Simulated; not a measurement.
Re2+, 73 electrons, occupied as [Xe] 4f14 5d5. Calculated with a radial shooting solver on a logarithmic mesh with Libxc functionals: scalar-relativistic Kohn-Sham, r2SCAN, spin-unpolarised, spherical densities, finite nucleus; meta-GGA in the generalised Kohn-Sham scheme; Fermi nuclear charge, rms radius 5.3698 fm.

Unscreened Slater integrals over Kohn-Sham orbitals (eV). Empty in this configuration: 6s.

integral     value
F0(5d,5d)   13.956
F2(5d,5d)   7.1793
F4(5d,5d)   4.7145
F0(5d,4f)   18.173
F2(5d,4f)   4.0943
F4(5d,4f)   1.8998
G1(5d,4f)   1.4950
G3(5d,4f)   1.3245
G5(5d,4f)   1.0378
F0(5d,5p)   16.225
F2(5d,5p)   7.8082
G1(5d,5p)   9.2233
G3(5d,5p)   5.6768
F0(5d,5s)   16.859
G2(5d,5s)   5.8533
F0(5d,6s)   10.444
G2(5d,6s)   2.8575
F0(4f,4f)   43.201
F2(4f,4f)   21.023
F4(4f,4f)   13.294
F6(4f,4f)   9.5950
F0(4f,5p)   24.892
F2(4f,5p)   7.8612
G2(4f,5p)   3.3453
G4(4f,5p)   2.7238
F0(4f,5s)   28.071
G3(4f,5s)   4.2561
F0(4f,6s)   11.850
G3(4f,6s)  0.37719
F0(5p,5p)   20.291
F2(5p,5p)   10.935
F0(5p,5s)   21.695
G1(5p,5s)   14.469
F0(5p,6s)   11.148
G1(5p,6s)  0.90749
F0(5s,5s)   23.531
F0(5s,6s)   11.336
G0(5s,6s)  0.50507
F0(6s,6s)   9.0301

Derived for the open shells (J is the average intra-shell exchange parameter used in DFT+U). 5d: Racah B = F2/49 - 5 F4/441 = 0.09306 eV, C = 35 F4/441 = 0.3742 eV, C/B = 4.02, F4/F2 = 0.657, J = (F2 + F4)/14 = 0.8496 eV.

Time and hardware: the calculation behind this took 0.18 s on one thread (processor not recorded).
